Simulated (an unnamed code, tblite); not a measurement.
Isomers of Zr₂C₂ (singlet), found by a short tight-binding search and relaxed with PBE0-D4/def2-TZVP in the unnamed code.

In the def2 sets Zr takes a core potential; there is no spin–orbit coupling. The xTB rows come from tblite.

Run but left out: HF/def2-TZVP, HF/def2-TZVPP, r2SCAN-D4/def2-TZVP, MP2/def2-TZVPP, CCSD/def2-TZVPP, CCSD(T)/def2-TZVPP (B: restricted singlet, unstable towards broken spin symmetry).

Other spin states were run for one of them alone.

A:

```xyz
4

Zr   -0.0718    0.4014    1.3564
Zr    0.0719   -0.4012   -1.3564
C     1.2958   -0.3832    0.1820
C    -1.2958    0.3830   -0.1820
```

B:

```csv
atom,x (Å),y (Å),z (Å)
Zr1,0.7125,1.2850,1.0564
Zr2,-1.3154,0.3506,-0.0884
C3,0.6894,-0.4403,-0.1272
C4,-0.0865,-1.1953,-0.8408
```

Question: Estimate which lies lowest at each level, and how far above it the others are (kJ/mol).

Answer: 
```
            level      A      B
         GFN1-xTB    0.0  122.0
         GFN2-xTB  150.3    0.0
 PBE-D4/def2-TZVP    0.0    5.4
PBE0-D4/def2-TZVP    4.8    0.0
ωB97M-V/def2-TZVP   17.5    0.0
```
Point groups (tolerance 0.1 Å): A D2h, B Cs. Lower isomers may exist.

Cost: 10 timed runs behind this (inputs of 4 atoms) took up to 24 s of wall time each (median 1.4 s), on 1 to 4 threads of Arm Neoverse V1. The hosts were shared, so the times are rough. The unnamed code was a development build.
